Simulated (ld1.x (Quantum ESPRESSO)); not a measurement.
# Pa (Z = 91): PAW pseudisation with LDA (PZ), fully relativistic reference atom.

ld1.x (Quantum ESPRESSO) 7.5 input, shortened:

```
&input
   title='Pa', zed=91., rel=2, dft='PZ', iswitch=3,
   config='[Rn] 5f2 6d1 7s0.5 7p0', rel_dist='average'
 /
 &inputp
   pseudotype=3, lpaw=.true., tm=.true., lloc=-1, rcloc=2.95,
   nlcc=.true., new_core_ps=.true., rcore=1.40,
   which_augfun='BESSEL', rmatch_augfun=1.45
 /
8
7S  1  0   0.50   0.00  2.10  2.80  0.0
7S  1  0   0.00  -0.25  2.10  2.80  0.0
7P  2  1   0.00   0.00  3.25  4.55  0.0
7P  2  1   0.00   0.15  3.25  4.55  0.0
6D  3  2   1.00   0.00  2.30  2.80  0.0
6D  3  2   0.00  -0.35  2.30  2.80  0.0
5F  4  3   2.00   0.00  1.30  1.50  0.0
5F  4  3   0.00   3.00  1.30  1.50  0.0
 &test
   configts(1)='5f2 6d1 7s0.5 7p0'
 /
```

Open shells are filled in proportion to 2j + 1 (rel_dist='average').

All-electron outer shells of the reference configuration (LDA (PZ), scalar-relativistic, ld1.x):

```json
{"shell": "6s", "level (eV)": "-55.30", "outermost node (bohr)": "0.80", "outermost maximum (bohr)": "1.39"}
{"shell": "6p", "level (eV)": "-31.88", "outermost node (bohr)": "0.91", "outermost maximum (bohr)": "1.65"}
{"shell": "7s", "level (eV)": "-12.11", "outermost node (bohr)": "1.78", "outermost maximum (bohr)": "3.33"}
{"shell": "5f", "level (eV)": "-11.80", "outermost node (bohr)": "0.45", "outermost maximum (bohr)": "1.11"}
{"shell": "6d", "level (eV)": "-11.06", "outermost node (bohr)": "1.10", "outermost maximum (bohr)": "2.37"}
{"shell": "7p", "level (eV)": "-7.73", "outermost node (bohr)": "2.21", "outermost maximum (bohr)": "4.27"}
```

Q: Does this generation succeed?

A: No. ld1.x (Quantum ESPRESSO) 7.5 stopped with "run_pseudo: Errors in PS-KS equation": the pseudo-atom solver did not find the valence states with the expected number of nodes, which is the usual sign of a ghost state. Before that it printed "Warning: n=1, l=0 expected 0 nodes, found 1".

The calculation behind this lasted 1.2 s of wall time on one thread (processor not recorded).
